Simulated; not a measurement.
The numbers below are computed, except where a source is named.
All-electron atom: Pa24+ in [Kr] 4d10 4f14 5s2 5p5.

Level of theory: scalar-relativistic Kohn-Sham, BLYP, spin-polarised, spherical densities, finite nucleus; open shells are filled with parallel spins first (spin-orbit coupling, left out, can overturn this in heavy ions); Fermi nuclear charge, rms radius 5.6995 fm (a radial shooting solver on a logarithmic mesh with Libxc functionals).

Energy parts (eV):
| part | energy |
|---|---|
| total | -733903.92 |
| kinetic | 859189.94 |
| electron-nucleus | -1814233.98 |
| Hartree | 233143.97 |
| exchange-correlation | -12003.86 |

Orbitals (lengths in bohr, moments of r in powers of bohr; r(max) is where P^2 peaks):
orbital  occ.  eigenvalue (eV)  <1/r>    r(max)      <r^2>      <r>
1s up       1        -113495.8  120.2  0.008290  0.0002701  0.01388
1s down     1        -113495.5  120.2  0.008290  0.0002701  0.01388
2s up       1        -21617.97  28.34   0.04913   0.004039  0.05826
2s down     1        -21617.81  28.34   0.04913   0.004039  0.05826
2p up       3        -18138.72  23.82   0.04184   0.003589  0.05411
2p down     3        -18138.48  23.82   0.04184   0.003589  0.05411
3s up       1        -5868.917  10.47    0.1389    0.02583   0.1502
3s down     1        -5868.724  10.47    0.1389    0.02583   0.1502
3p up       3        -4899.240  9.192    0.1413    0.02756   0.1541
3p down     3        -4899.026  9.192    0.1413    0.02756   0.1541
3d up       5        -4042.605  8.542    0.1154    0.02291   0.1400
3d down     5        -4042.396  8.542    0.1154    0.02291   0.1400
4s up       1        -1902.875  4.583    0.3089     0.1188   0.3245
4s down     1        -1902.531  4.583    0.3089     0.1187   0.3245
4p up       3        -1583.830  4.052    0.3292     0.1376   0.3483
4p down     3        -1583.466  4.053    0.3292     0.1375   0.3482
4d up       5        -1257.792  3.673    0.3317     0.1489   0.3601
4d down     5        -1257.379  3.674    0.3318     0.1488   0.3600
4f up       7        -911.2565  3.347    0.2875     0.1454   0.3535
4f down     7        -910.8057  3.349    0.2875     0.1452   0.3532
5s up       1        -819.3975  2.188    0.6277     0.4620   0.6443
5s down     1        -817.4303  2.191    0.6272     0.4615   0.6439
5p up       3        -709.4846  1.957    0.6849     0.5505   0.7024
5p down     2        -707.3746  1.958    0.6845     0.5504   0.7023

The highest occupied level is 5p down at -707.37 eV. Summed over all electrons, <r^2> = 8.738 bohr^2, which gives a Langevin (diamagnetic) susceptibility term of -6.92 x 10^-6 cm^3/mol. The density falls to 0.001 e/bohr^3 at r = 1.57 bohr. The spin density at the nucleus is -23.20 e/bohr^3 (1s -9.92, 2s 3.06, 3s 3.85, 4s 1.82, 5s -22.02). For comparison, the ionisation energy in NIST's Atomic Spectra Database is 720 eV (theoretical). In exact Kohn-Sham theory the highest level is minus the ionisation energy, but local and semilocal functionals leave it too shallow, through self-interaction and a potential that decays too fast; potentials with the right tail come closer. The electron density at the nucleus is 6.301e+06 e/bohr^3 (large components only). Spin moment in Bohr magnetons: 1.

Run time: the calculation behind this took 0.24 s of wall time on one thread (processor not recorded).
